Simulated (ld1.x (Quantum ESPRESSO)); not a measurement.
## Er ultrasoft: all-electron and pseudo phase curves

erbium (Er), ultrasoft, made with ld1.x (Quantum ESPRESSO) 7.5 (PBE, scalar-relativistic). Core [Kr] 4d10, reference 4f12 5s2 5p6 5d0.5 6s1.5 6p0. Waves: 5s (bound): rcut 1.80, rcutus 2.05 bohr; 6s (bound): rcut 1.80, rcutus 2.05 bohr; 5p (bound): rcut 2.00, rcutus 2.20 bohr; 6p (bound, empty): rcut 2.00, rcutus 2.20 bohr; 5d (bound): rcut 2.80, rcutus 3.80 bohr; 5d channel at 4.3 Ry: rcut 2.80, rcutus 3.80 bohr; 4f (bound): rcut 1.05, rcutus 1.15 bohr; 4f channel at 0.35 Ry: rcut 1.05, rcutus 1.15 bohr. Local part: all-electron potential smoothed inside 1.90 bohr (lloc = -1). Core correction: Bessel-smoothed model core inside 1.05 bohr. Augmentation charge: PSQ, radius 0.80 bohr.

The phase is arctan(r·u′/u) with u = r·R(r), unwrapped; energies in Ry, scanned from -6 to 5 Ry. A pole is an energy at which the radial function vanishes at the test radius. The pseudo phase is shifted by a multiple of π to meet the all-electron one at the reference energy, and phase errors are pseudo minus all-electron; the curves can meet again beyond the range given. Levels narrower than the energy grid can be missing from the lists of poles.

```tsv
channel	radius (bohr)	reference energy (Ry)	poles, all-electron	poles, pseudo	unbroken range about the reference energy with phases within 0.05 rad	phase error 1 Ry above the reference energy (rad)
s	4.10	-0.28	0.36, 3.77	0.36, 3.79	the whole range	+0.000
p	4.10	-0.08	-1.90, 1.07, 4.74	-1.90, 1.07, 4.80	below 2.6	+0.000
d	4.10	-0.06	0.19, 2.48	0.20, 2.57	below 0.6	+0.223
f	4.10	-0.21	1.86, 4.71	1.86, 4.73	the whole range	+0.000
```

The ghost test of this file was not conclusive. Its overlap operator is not positive definite in a basis up to 400 Ry (lowest eigenvalue p -0.05), so the file is unfit for use: the generalised eigenproblem breaks down once the basis is large enough, and its test numbers describe a broken file.

Phases in the f channel:

| E (Ry) | all-electron | pseudo |
| --- | --- | --- |
| -6.00 | 1.474 | 1.474 |
| -5.74 | 1.472 | 1.472 |
| -5.48 | 1.470 | 1.470 |
| -5.22 | 1.468 | 1.468 |
| -4.96 | 1.465 | 1.465 |
| -4.70 | 1.463 | 1.463 |
| -4.44 | 1.460 | 1.460 |
| -4.18 | 1.457 | 1.457 |
| -3.92 | 1.453 | 1.453 |
| -3.66 | 1.450 | 1.450 |
| -3.40 | 1.445 | 1.445 |
| -3.14 | 1.441 | 1.441 |
| -2.88 | 1.436 | 1.436 |
| -2.62 | 1.430 | 1.430 |
| -2.36 | 1.424 | 1.424 |
| -2.10 | 1.417 | 1.417 |
| -1.84 | 1.408 | 1.408 |
| -1.58 | 1.398 | 1.398 |
| -1.32 | 1.385 | 1.385 |
| -1.06 | 1.370 | 1.370 |
| -0.80 | 1.351 | 1.351 |
| -0.54 | 1.323 | 1.323 |
| -0.28 | 1.268 | 1.268 |
| -0.02 | 1.250 | 1.250 |
| 0.24 | 1.151 | 1.151 |
| 0.50 | 0.945 | 0.945 |
| 0.76 | 0.298 | 0.298 |
| 1.02 | -0.874 | -0.874 |
| 1.28 | -1.304 | -1.304 |
| 1.54 | -1.465 | -1.465 |
| 1.80 | -1.555 | -1.555 |
| 2.06 | -1.623 | -1.623 |
| 2.32 | -1.693 | -1.693 |
| 2.58 | -1.792 | -1.792 |
| 2.84 | -2.016 | -2.014 |
| 3.10 | -3.041 | -3.025 |
| 3.36 | -4.241 | -4.236 |
| 3.62 | -4.491 | -4.489 |
| 3.88 | -4.587 | -4.585 |
| 4.14 | -4.640 | -4.639 |
| 4.40 | -4.677 | -4.676 |
| 4.66 | -4.707 | -4.705 |
| 4.92 | -4.733 | -4.731 |

The run behind this took 3.2 s (wall time) on one thread (processor not recorded).
